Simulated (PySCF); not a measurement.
Species: SnEt2(OMe)2, C6H16O2Sn.
SMILES: `C[CH2][Sn]([O]C)([O]C)[CH2]C`

The closed-shell ground state was solved at several levels (PySCF, density fitting, gas phase). One conformer (not necessarily the lowest) at the PBE0-D3(BJ)/def2-SVP geometry, without solvent, vibrations or thermal averaging. Atoms past krypton carry effective core potentials; spin–orbit coupling is left out.

```json
{"level": "PBE0/pcSseg-1 (def2-TZVP on Sn)", "basis functions": "266", "HOMO (eV)": "-7.03", "LUMO (eV)": "-0.02", "gap (eV)": "7.01", "dipole (D)": "2.87"}
{"level": "PBE0/def2-SVPD", "basis functions": "326", "HOMO (eV)": "-7.08", "LUMO (eV)": "-0.24", "gap (eV)": "6.84", "dipole (D)": "2.93"}
```

(1) What might B3LYP/pcSseg-1 (def2-TZVP on Sn) (266 basis functions) give for the same quantities?

(2) Over all these levels, which gives the widest orbital gap and which the narrowest?

(3) How far do the dipole and the HOMO energy spread over the levels?

Answers

(1) HOMO -6.79 eV, LUMO -0.32 eV, gap 6.47 eV, dipole 2.85 D.

(2) PBE0/pcSseg-1 (def2-TZVP on Sn) (global hybrid, 25 % exact exchange) has the widest, 7.01 eV, and B3LYP/pcSseg-1 (def2-TZVP on Sn) (global hybrid, 20 % exact exchange) the narrowest, 6.47 eV. The two share the basis. From the narrowest to the widest the HOMO moves by -0.24 eV and the LUMO by +0.30 eV.

(3) The dipole runs from 2.85 to 2.93 D (mean 2.88 D) and the HOMO from -7.08 to -6.79 eV.

Wall-clock times with 25 atoms in the input: B3LYP/pcSseg-1 Sn:def2-TZVP NMR shielding, 1.8 min; PBE0/pcSseg-1 Sn:def2-TZVP NMR shielding, 2.7 min; TDDFT PBE0/def2-SVPD, 4.1 min. They ran on one thread of AMD EPYC. This isn't a like-for-like benchmark. The hosts were shared, so the times are rough.
